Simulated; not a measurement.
Isolated molecules relaxed with PBE0-D4/def2-TZVP; ΔE leaves out vibrations. CBS: MP2 limit from def2 TZ/QZ plus the TZ coupled-cluster correction, frozen cores. This one scheme is used for every species. DFT in def2-TZVPP. B3LYP here is the variant with VWN-RPA as its local correlation; programs differ in this. Each species was taken in one conformer, which may not be the lowest.

Reaction (ligand exchange at a B–C bond): `BC1BOCO1` + `N=CCl` → `B/N=C\Cl` + `B1COCO1`

`BC1BOCO1`:

Z-matrix (Å, degrees):
```
C
B 1 1.588
O 1 1.432 2 101.3
B 1 1.532 2 114.0 3 -125.7
H 1 1.112 2 103.6 3 115.7
O 2 1.347 1 106.9 3 -11.0
H 2 1.189 1 131.4 3 170.8
C 3 1.390 1 108.4 2 22.0
H 4 1.194 1 121.6 2 107.8
H 4 1.196 1 117.8 2 -70.1
H 8 1.100 3 112.1 1 92.0
H 8 1.092 3 109.4 1 -145.1
```

`N=CCl`:

```xyz
5

N    -0.246    0.961   -0.021
C     0.010   -0.257    0.069
Cl   -0.757   -1.242    1.265
H     0.293    1.383   -0.775
H     0.699   -0.845   -0.539
```

`B/N=C\Cl`:

Cartesian coordinates in Å:
```
B -0.955 0.893 0.394
N -0.088 -0.091 0.026
C 0.749 -0.916 -0.322
Cl 2.352 -0.492 -0.866
H -1.677 1.360 -0.436
H -0.976 1.239 1.538
H 0.595 -1.993 -0.334
```

`B1COCO1`:

Z-matrix (Å, degrees):
```
C
O 1 1.432
B 1 1.571 2 101.8
H 1 1.102 2 111.1 3 120.0
H 1 1.093 2 108.5 3 -122.5
C 2 1.392 1 108.4 3 -20.5
O 3 1.350 1 107.3 2 10.9
H 3 1.191 1 131.8 2 -169.9
H 6 1.100 2 111.9 1 -94.8
H 6 1.092 2 109.3 1 142.8
```

```csv
level,ΔE (kJ/mol)
r2SCAN-D4,-109.9
B3LYP-D4,-112.8
ωB97X-V,-98.4
ωB97M-V,-100.1
B3LYP,-115.3
MP2/def2-TZVPP,-101.5
CCSD/def2-TZVPP,-97.5
HF/CBS(def2),-96.9
```

What does CCSD(T)/CBS give? (Estimate.)

The program gave: -98.4 kJ/mol. The listed levels differ from it by -11.5, -14.4, 0.0, -1.7, -16.9, -3.1, 0.9, 1.5 kJ/mol.

Largest T1 diagnostic among the species: 0.014.

From PBE to PBE0 (25 % exact exchange), in def2-TZVPP and without D4, ΔE moves by +5.9 kJ/mol.

CCSD(T)/CBS has its own doubt, a few kJ/mol and more with outer-core shells, so smaller differences from it don't rank the levels.

Wall times of runs on species here (5 to 12 atoms): PBE0-D4/def2-TZVPP single point (4 runs), 1.2 to 3.1 s each on 2 to 4 threads; r2SCAN-D4/def2-TZVPP single point (4 runs), 2.4 to 6 s each on 2 to 4 threads; B97M-V/def2-TZVPP single point (3 runs), 4.2 to 7.5 s each on 2 threads; wB97M-V/def2-TZVPP single point (4 runs), 4.7 to 13 s each on 2 to 4 threads; PBE0-D4/def2-TZVP relaxation (4 runs), 9.5 to 40 s each on 2 to 4 threads; PBE0-D4/def2-TZVP vibrational analysis (3 runs), 28 s to 2.1 min each on 2 threads. They ran on various Arm Neoverse and Intel Xeon processors. The hosts were shared, so the times are rough. The program was a development build.
